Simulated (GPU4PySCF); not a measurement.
W(Cp)2(H)2 (C10H12W), SMILES [WH2+2].c1cc[cH-]c1.c1cc[cH-]c1 (of its parts, which are bonded in the computed structure), neutral, multiplicity 1.

Geometry: B3LYP-D3(BJ)/def2-TZVP. The multiplicity is an assumed one; no other spin state was optimised. The isomer is the one that the SMILES or the coordinates give; other isomers of the formula were not compared. The def2 effective core potentials stand for the cores of W; spin–orbit coupling is left out.

Two levels are set side by side: TDDFT-PBE/def2-SVPD (GPU4PySCF) and TDDFT-ωB97X/def2-SVPD (GPU4PySCF). Vertical, same geometry. The lowest singlet is HOMO→LUMO 99 % with PBE and HOMO→LUMO 71 % with the other functional; states are paired by order. Differences are taken from unrounded values.

| quantity | TDDFT-ωB97X | TDDFT-PBE | TDDFT-PBE minus TDDFT-ωB97X |
|---|---|---|---|
| lowest singlet excitation (eV) | 3.48 | 3.29 | -0.18 |
| lowest triplet excitation (TDA) (eV) | 3.08 | 2.99 | -0.08 |
| first bright state (f over 0.05) (eV) | 5.28 | 4.39 | -0.89 |
| its oscillator strength | 0.14 | 0.10 | -0.05 |

Functionals without exact exchange tend to place singlet excitations lower, as here. Differences between two approximate levels are no errors against the true value.
